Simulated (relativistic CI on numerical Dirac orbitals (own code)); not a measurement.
# Electric-dipole transitions in Fl CIII

These numbers are calculated, not measured: Dirac-Coulomb-Breit CI, KLI orbitals optimised for each configuration, a model potential for QED, unscaled Slater integrals (own radial code, finite nucleus).

Configurations in the expansion (outside the closed core [Ne]): 3s2, 3s 3p, 3p2, 3s 3d, 3d2, 3p 3d, 3p 4s, 3s 4s, 3d 4s, 3s 4p, 3s 4d, 3s 4f, 3s 5s, 3s 5p, 4s2, 3s 5d, 3s 5f, 3s 5g, 3s 6s, 3s 6p, 3s 6d. Levels of other configurations are missing.

```csv
λ vac (nm),Lower,Upper,A (s⁻¹),gf,Branching (%)
0.10738,3s 3p 3P°_2 [5],3s 5d 3D_3 [66],4.18e+14,5.05e-01,72.4
0.11619,3s 3d 3D_3 [13],3s 5f 3F°_4 [70],5.55e+14,1.01e+00,65.5
0.15144,3s 3p 3P°_2 [5],3s 4d 3D_3 [46],7.81e+14,1.88e+00,99.7
0.15257,3s 3p 1P°_1 [6],3s 4d 1D_2 [47],6.98e+14,1.22e+00,88.5
0.15633,3p2 1D_2 [7],3s 4f 3F°_3 [49],5.23e+14,1.34e+00,29.8
0.15720,3s 3d 3D_1 [9],3s 4f 3F°_2 [48],1.44e+15,2.67e+00,82.5
0.15789,3s 3d 3D_2 [10],3s 4f 3F°_3 [49],1.10e+15,2.87e+00,62.5
0.16756,3s 3d 3D_3 [13],3s 4f 3F°_4 [50],1.61e+15,6.12e+00,99.3
0.16803,3s 3d 1D_2 [14],3s 4f 1F°_3 [51],1.54e+15,4.55e+00,94.8
0.19705,3p 3d 3F°_4 [25],3d 4s 3D_3 [60],3.52e+14,1.43e+00,52.2
0.19717,3s 3p 3P°_2 [5],3s 4s 3S_1 [36],4.62e+14,8.08e-01,66.7
0.32909,3p 3d 3F°_2 [11],3d2 3F_2 [23],1.44e+14,1.17e+00,51.1
0.32932,3s 3p 3P°_1 [3],3s 3d 3D_2 [10],3.08e+14,2.50e+00,100.0
0.33009,3s 3p 3P°_0 [2],3s 3d 3D_1 [9],1.19e+14,5.83e-01,76.6
0.33096,3p2 3P_1 [8],3p 3d 3P°_1 [21],1.46e+14,7.20e-01,44.8
0.33124,3p2 1D_2 [7],3p 3d 3D°_2 [19],1.54e+14,1.27e+00,47.5
0.33133,3s 3p 3P°_2 [5],3p2 3P_2 [17],1.85e+14,1.52e+00,50.4
0.33148,3p 3d 3P°_2 [15],3d2 3P_2 [30],1.11e+14,9.12e-01,75.2
0.33162,3p2 3P_0 [4],3p 3d 3D°_1 [12],1.89e+14,9.35e-01,99.8
0.33175,3p 3d 3F°_3 [16],3d2 1G_4 [31],1.36e+14,2.02e+00,97.5
0.33209,3s 3d 3D_3 [13],3p 3d 3D°_3 [27],1.03e+14,1.19e+00,55.6
0.33235,3s 3p 3P°_0 [2],3p2 3P_1 [8],1.00e+14,4.97e-01,57.8
0.33272,3s 3d 1D_2 [14],3p 3d 1P°_1 [28],1.88e+14,9.37e-01,97.5
0.33317,3s2 1S_0 [1],3s 3p 1P°_1 [6],2.47e+14,1.23e+00,99.8
0.33387,3s 3p 1P°_1 [6],3p2 1S_0 [18],3.63e+14,6.06e-01,99.9
0.33480,3s 3d 1D_2 [14],3p 3d 3D°_3 [27],7.64e+13,8.99e-01,41.4
0.33481,3s 3d 3D_1 [9],3p 3d 3D°_2 [19],1.06e+14,8.94e-01,32.8
0.33552,3p 3d 3D°_1 [12],3d2 3F_2 [23],1.37e+14,1.16e+00,48.7
0.33648,3s 3d 3D_3 [13],3p 3d 3F°_4 [25],1.77e+14,2.70e+00,99.8
0.33696,3s 3d 3D_2 [10],3p 3d 3F°_3 [20],3.07e+14,3.65e+00,98.1
0.33710,3s 3p 1P°_1 [6],3p2 3P_2 [17],1.81e+14,1.54e+00,49.4
0.33743,3s 3d 1D_2 [14],3p 3d 1D°_2 [26],1.42e+14,1.21e+00,75.9
0.33956,3s 4d 3D_2 [45],3s 5f 3F°_3 [69],2.74e+14,3.32e+00,29.7
0.33963,3s 4d 3D_1 [44],3s 5f 3F°_2 [68],2.47e+14,2.14e+00,26.9
0.35930,3s 4d 1D_2 [47],3s 5f 1F°_3 [71],2.77e+14,3.76e+00,32.6
0.35935,3s 4d 3D_3 [46],3s 5f 3F°_4 [70],2.90e+14,5.06e+00,34.2
0.36545,3s 4f 3F°_2 [48],3s 5g 3G_3 [73],4.56e+14,6.39e+00,89.2
0.36590,3s 4f 3F°_3 [49],3s 5g 3G_4 [72],4.76e+14,8.60e+00,93.2
0.37409,3s 4f 3F°_4 [50],3s 5g 3G_5 [74],4.81e+14,1.11e+01,97.0
0.37500,3s 4f 1F°_3 [51],3s 5g 1G_4 [75],4.66e+14,8.84e+00,94.3
0.82333,3s 4s 3S_1 [36],3s 4p 3P°_2 [42],4.27e+13,2.17e+00,33.3
0.82596,3s 4p 3P°_1 [39],3s 4d 3D_2 [45],3.92e+13,2.01e+00,6.7
1.2824,3s 3p 3P°_2 [5],3s 3d 3D_3 [13],3.29e+12,5.67e-01,99.9
1.6628,3s 5s 3S_1 [56],3s 5p 3P°_2 [62],1.34e+13,2.78e+00,13.3
1.6663,3s 5p 3P°_1 [59],3s 5d 3D_2 [65],1.31e+13,2.73e+00,2.9
```

Terms are leading LS components. Brackets give the number of a level in order of energy, since labels repeat. The list gives strong lines, with weight on those to low levels, without lines whose two gauges differ by over a factor of 2.5. Levels whose partners in the same complex of configurations lie outside the list can be far off, and so can their lines. Rates are taken at the computed energies, electric ones in the length gauge.

At this charge energies of transitions that change n are usually good to better than 1 %, and those within a shell (Δn = 0) to a few per cent.

Question: From the table, what is the radiative lifetime of 3s 5f 3F°_4?

Answer: The listed rates from this level add up to about 8.46e+14 s⁻¹, 100 % of its decay; with all channels τ = 1.18e-15 s.

LS names give the leading component of a level, which can be under half, so a name can repeat, a term be missing and a line seem to break the LS rules.

The run behind this took 1.1 s on one thread (processor not recorded).
